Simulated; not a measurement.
Values are calculated unless marked as measured or tabulated.
Mean orbital radii <r> (bohr) of neutral fermium, [Rn] 5f12 7s2, at several levels of relativity; Dirac values are averaged over j with weights 2j + 1. Spin-unpolarised spherical Kohn-Sham, PBE, point nucleus unless stated (finite: rms radius 5.8852 fm), a radial shooting solver on a logarithmic mesh with Libxc functionals. A level marked "c x" has the speed of light scaled by that factor and shares open shells by 2j + 1; other Dirac levels either fill j = l - 1/2 first or share by 2j + 1.

[
 {"shell": "3d", "non-rel.": "0.1274", "Dirac, 2j+1 shares": "0.1246", "Dirac, low j first": "0.1246", "Dirac, 2j+1 shares, finite nucleus": "0.1246", "change of magnitude, last against first (%)": "-2.19"},
 {"shell": "4s", "non-rel.": "0.3278", "Dirac, 2j+1 shares": "0.2788", "Dirac, low j first": "0.2788", "Dirac, 2j+1 shares, finite nucleus": "0.2792", "change of magnitude, last against first (%)": "-14.84"},
 {"shell": "4p", "non-rel.": "0.3259", "Dirac, 2j+1 shares": "0.3018", "Dirac, low j first": "0.3018", "Dirac, 2j+1 shares, finite nucleus": "0.3018", "change of magnitude, last against first (%)": "-7.38"},
 {"shell": "4d", "non-rel.": "0.3191", "Dirac, 2j+1 shares": "0.3151", "Dirac, low j first": "0.3151", "Dirac, 2j+1 shares, finite nucleus": "0.3150", "change of magnitude, last against first (%)": "-1.27"},
 {"shell": "4f", "non-rel.": "0.3004", "Dirac, 2j+1 shares": "0.3053", "Dirac, low j first": "0.3053", "Dirac, 2j+1 shares, finite nucleus": "0.3052", "change of magnitude, last against first (%)": "+1.62"},
 {"shell": "5s", "non-rel.": "0.6621", "Dirac, 2j+1 shares": "0.5668", "Dirac, low j first": "0.5668", "Dirac, 2j+1 shares, finite nucleus": "0.5676", "change of magnitude, last against first (%)": "-14.27"},
 {"shell": "5p", "non-rel.": "0.6853", "Dirac, 2j+1 shares": "0.6387", "Dirac, low j first": "0.6387", "Dirac, 2j+1 shares, finite nucleus": "0.6387", "change of magnitude, last against first (%)": "-6.81"},
 {"shell": "5d", "non-rel.": "0.7474", "Dirac, 2j+1 shares": "0.7449", "Dirac, low j first": "0.7450", "Dirac, 2j+1 shares, finite nucleus": "0.7448", "change of magnitude, last against first (%)": "-0.34"},
 {"shell": "6s", "non-rel.": "1.523", "Dirac, 2j+1 shares": "1.254", "Dirac, low j first": "1.254", "Dirac, 2j+1 shares, finite nucleus": "1.256", "change of magnitude, last against first (%)": "-17.48"},
 {"shell": "6p", "non-rel.": "1.730", "Dirac, 2j+1 shares": "1.599", "Dirac, low j first": "1.600", "Dirac, 2j+1 shares, finite nucleus": "1.599", "change of magnitude, last against first (%)": "-7.58"},
 {"shell": "5f", "non-rel.": "1.024", "Dirac, 2j+1 shares": "1.132", "Dirac, low j first": "1.135", "Dirac, 2j+1 shares, finite nucleus": "1.132", "change of magnitude, last against first (%)": "+10.52"},
 {"shell": "7s", "non-rel.": "4.623", "Dirac, 2j+1 shares": "3.847", "Dirac, low j first": "3.849", "Dirac, 2j+1 shares, finite nucleus": "3.855", "change of magnitude, last against first (%)": "-16.61"}
]

Time and hardware: 4 timed runs behind this took 0.16 to 0.26 s of wall time each, on one thread (processor not recorded).
